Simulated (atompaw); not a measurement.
Plane-wave convergence, PAW (atompaw) potential for manganese

- Element: manganese (Mn)
- Generator: atompaw 4.2.0.5
- Type: PAW
- Functional: LDA (PW92)
- Relativity: scalar-relativistic
- Frozen core: [Ne]
- Valence charge: 15
- Reference configuration: 3s2 3p6 3d5 4s2 4p0
- Partial waves: 3s (bound): rc 1.50 bohr; 4s (bound): rc 1.65 bohr; 3p (bound): rc 1.50 bohr; 4p (bound, empty): rc 1.65 bohr; 3d (bound): rc 1.65 bohr; 3d channel at 1 Ry: rc 1.20 bohr
- Local potential: bessel scheme, radius 1.50 bohr
- Core correction: smooth core density matched at 1.45 bohr
- Augmentation charge: sinc compensation charge, radius 1.25 bohr; PAW radius 1.65 bohr; waves and projectors: custom polynom2 7 10 vanderbiltortho

The pseudo-atom Hamiltonian at the reference potential is diagonalised in spherical Bessel functions j_l(qr) that vanish at 20 bohr, with q² up to the cutoff. All-electron valence levels (Ry): 3s -6.2773, 4s -0.3883, 3p -4.0049, 4p -0.1081, 3d -0.5152.

**Question.** How do the lowest levels (Ry) of each channel move with the cutoff, and are there ghosts?

**Answer.**

```tsv
cutoff (Ry)	s #1	s #2	s #3	p #1	p #2	d #1	d #2	f #1	Σ f·Δε (mRy)
8	-5.8160	-0.3468	0.0102	-2.3688	-0.0640	-0.0534	0.0682	0.1112	13130.8
18	-6.2731	-0.3880	0.0060	-3.9692	-0.1074	-0.4904	0.0605	0.1112	346.8
35	-6.2772	-0.3883	0.0059	-4.0035	-0.1080	-0.5135	0.0603	0.1112	16.9
55	-6.2772	-0.3883	0.0059	-4.0039	-0.1080	-0.5140	0.0603	0.1112	12.0
80	-6.2772	-0.3883	0.0059	-4.0041	-0.1080	-0.5142	0.0603	0.1112	9.2
120	-6.2773	-0.3883	0.0059	-4.0043	-0.1080	-0.5144	0.0603	0.1112	7.4
200	-6.2773	-0.3883	0.0059	-4.0047	-0.1080	-0.5150	0.0603	0.1112	1.9
350	-6.2773	-0.3883	0.0059	-4.0049	-0.1080	-0.5151	0.0602	0.1112	0.2
400	-6.2773	-0.3883	0.0059	-4.0049	-0.1081	-0.5151	0.0602	0.1112	0.0
```

Result: no extra level below or beside the all-electron valence levels (s, p, d, f tested); 10 mRy is reached at 70 Ry and 1 mRy at 260 Ry.

Time and hardware: the atompaw run behind this needed 13 s of wall time on one thread (processor not recorded).
